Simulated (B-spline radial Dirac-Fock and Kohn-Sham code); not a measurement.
# What relativity does to the binding energies of Th⁵⁴⁺

System: thorium as Th⁵⁴⁺, [Ar] 3d10 4s2 4p6.

Both columns are ΔSCF binding energies of the configuration average from an atomic code on a B-spline grid: non-relativistic Hartree-Fock with a point nucleus, and Dirac-Fock with a finite nucleus and the Coulomb interaction alone, averaged over the two j levels with weights 2j+1.

```
shell  Hartree-Fock (eV)  Dirac-Fock (eV)  shift (eV)  shift (%)
   1s            99511.3         113334.0   +13822.76     +13.89
   2s            19736.1          23564.5    +3828.47     +19.40
   2p            19158.0          20493.1    +1335.10      +6.97
   3s             7036.6           8073.6    +1036.93     +14.74
   3p             6765.9           7181.6     +415.71      +6.14
   3d             6273.0           6272.9       -0.03       0.00
   4s             3448.1           3815.1     +367.06     +10.65
   4p             3313.3           3469.7     +156.40      +4.72
```

Relativity binds 1s, 2s, 2p, 3s, 3p, 4s, 4p more strongly, among those listed most of all 2s in relative terms, and 3d more weakly, because the contracted s and p shells screen the nucleus better.

Values without a named source are computed, but for edge energies of neutral atoms, which are taken from tables.
